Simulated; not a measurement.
Born–Oppenheimer molecular dynamics of Cl2F2GaH3 (8 atoms, charge 0, multiplicity 1). It starts at the highest image of a converged band. Of that band: The profile has 2 maxima (images 1, 5) with wells between them (image 4): this band takes more than one step, which may be the mechanism or a detour left from its start path. A vibrational analysis at the climbing image gives one clearly imaginary mode, 664i cm⁻¹: a first-order saddle point.

Theory: RKS PBE/def2-SVP.

| Quantity | Value |
| --- | --- |
| ensemble | NVE (velocity Verlet) |
| time step | 0.5 fs |
| steps asked | 200 |
| starting velocities drawn for | 300 K |
| seed | 4282 |

First frame:

```xyz
8
Properties=species:S:1:pos:R:3
Ga -0.122 -0.900 0.385
H -1.123 0.508 0.393
Cl -1.154 -2.473 -0.651
Cl 0.798 -1.126 2.313
H 0.821 0.996 -0.863
F 1.189 -0.131 -0.809
H -0.586 1.219 -0.081
F 0.177 1.907 -0.688
```

(1) What does the run give?

(2) What happens to the structure?

(3) How do temperature and energy run in time?

Results:

(1) The run went to its last step.

```json
{
  "steps done": "200",
  "time covered": "100 fs",
  "mean temperature over the second half": "252 K",
  "spread of the potential energy over the second half": "4.2 meV per atom",
  "mean potential energy of the second half above the start": "4.7 meV per atom"
}
```

The conserved energy stayed within 0.13 meV per atom of its start (net change 0.015 meV per atom), so the integration is sound. A run of 0.1 ps of so small a system gives no equilibrium averages. The orbitals stay closed-shell, which can raise the energy where a bond breaks towards radicals; this wasn't checked here.

(2) Between its relaxed ends the band would form Ga1–F8, H2–H7, H5–F8 and break Ga1–H2, H5–F6, H7–F8. These pairs go: Ga1–F8 3.02 → 3.30 Å, H2–H7 1.01 → 1.46 Å, H5–F8 1.13 → 1.48 Å, Ga1–H2 1.73 → 1.61 Å, H5–F6 1.19 → 0.99 Å, H7–F8 1.19 → 1.00 Å. In the last frame they stand as before the step (other bonds may differ from the relaxed reactants and products). It ends as Cl2FGaH2 + FH. Pairs count as bonded within 1.25 times the sum of covalent radii (0.12 Å more for H–H). Another seed would give other details.

(3) 
| time (fs) | T (K) | potential energy less start (eV) | conserved less start (meV/atom) |
| --- | --- | --- | --- |
| 0 | 300 | 0.000 | 0.00 |
| 8 | 164 | 0.106 | 0.05 |
| 16 | 249 | 0.039 | 0.02 |
| 24 | 172 | 0.100 | 0.09 |
| 32 | 311 | -0.008 | 0.04 |
| 40 | 277 | 0.018 | 0.00 |
| 48 | 193 | 0.084 | 0.10 |
| 56 | 263 | 0.029 | -0.01 |
| 64 | 184 | 0.090 | 0.03 |
| 72 | 203 | 0.076 | 0.10 |
| 80 | 326 | -0.020 | -0.04 |
| 88 | 243 | 0.045 | 0.09 |
| 96 | 318 | -0.014 | 0.01 |

Time of the run: 5.6 min on 2 threads of Intel(R) Xeon(R) Platinum 8375C CPU @ 2.90GHz (Ice Lake) (shared host), peak memory 0.17 GiB.
